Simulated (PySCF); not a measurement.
Start geometry of `FB(F)c1ccccn1` from GFN2-xTB (Å):
```
atom  x, y, z in Å
F1     3.1100   -1.2645   -0.4618
B2     2.3990   -0.1775   -0.2749
F3     3.1117    0.9350   -0.2372
C4     0.8419   -0.1557   -0.1068
C5     0.1589    1.0513    0.0873
C6    -1.2189    1.0387    0.2314
C7    -1.8797   -0.1767    0.1804
C8    -1.1220   -1.3266   -0.0139
N9     0.1859   -1.3218   -0.1530
H10    0.7143    1.9759    0.1220
H11   -1.7641    1.9596    0.3810
H12   -2.9516   -0.2356    0.2876
H13   -1.5897   -2.3016   -0.0598
```

Question: What comes out of this run: PySCF 2.14.0, PBE0-D3(BJ)/def2-SVP geometry optimisation, gas phase?

Answer: 
```
atom  x, y, z in Å
F1     2.8842   -1.2430   -0.9195
B2     2.2642   -0.1353   -0.5859
F3     2.9666    0.9861   -0.6231
C4     0.7618   -0.1065   -0.1522
C5     0.1381    1.1030    0.1830
C6    -1.2004    1.0911    0.5684
C7    -1.8659   -0.1291    0.6050
C8    -1.1621   -1.2857    0.2528
N9     0.1109   -1.2825   -0.1141
H10    0.7036    2.0365    0.1384
H11   -1.7148    2.0176    0.8354
H12   -2.9154   -0.1935    0.9013
H13   -1.6642   -2.2603    0.2717
```

The energy falls by 3.9 kJ/mol over 10 energy and gradient evaluations, the largest force component goes from 0.0122 to 3.1e-04 Eh/bohr, and the atoms move by 0.020 Å rms after alignment. Among the bonds, C5–H10, C7–H12 and C8–H13 change most and about equally (+0.013 to +0.014 Å). Bonds longer at the end by more than 0.005 Å: 9 of 13; shorter: 0. Among the angles that change most is F1–B2–F3, from 114.1° to 117.2°. Rotational constants go from 3856, 1117, 866.1 to 3771, 1132, 870.5 MHz. The orientation of the end geometry is arbitrary; only internal coordinates are fixed.

The run used 146 basis functions and 73 SCF cycles in all. The run took 1.7 min wall on one thread of an Arm Neoverse V1, on a shared host, and the process peaked at 0.78 GiB of memory.

Not checked by PBE0-D3(BJ)/def2-SVP frequencies.
